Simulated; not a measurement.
Species: U9+. Configuration: [Hg] 6p3. Calculated with a radial shooting solver on a logarithmic mesh with Libxc functionals: non-relativistic Kohn-Sham, LDA (Slater exchange, Perdew-Wang correlation), spin-unpolarised, spherical densities, point nucleus; relativity is left out, which matters for an element this heavy.

Normalised radial functions P(r) = r R(r), r in bohr:

r              5s       6s
0.001745   0.1104   0.0564
0.002688   0.1550   0.0793
0.00414    0.2060   0.1053
0.006377   0.2486   0.1271
0.009822   0.2497   0.1276
0.01513    0.1564   0.0798
0.02349   -0.0752  -0.0387
0.03618   -0.3513  -0.1797
0.05574   -0.3596  -0.1828
0.08585    0.1632   0.0860
0.1322     0.5855   0.2962
0.2053    -0.1922  -0.1140
0.3163    -0.8061  -0.3825
0.4872     0.5457   0.3657
0.7504     1.4076   0.3795
1.156      0.5899  -0.7926
1.795      0.0567  -0.8305
2.765      0.0009  -0.1696
4.258      0.0000  -0.0053

5s: eigenvalue -365.11 eV, 4 radial nodes at r = 0.0209, 0.0773, 0.191, 0.426 bohr, <r> = 0.750 bohr, 90 % of the charge inside 1.05 bohr. 6s: eigenvalue -142.02 eV, 5 radial nodes at r = 0.0208, 0.0771, 0.189, 0.408, 0.869 bohr, <r> = 1.49 bohr, 90 % of the charge inside 2.07 bohr.

The calculation behind this took 0.14 s of wall time on one thread (processor not recorded).
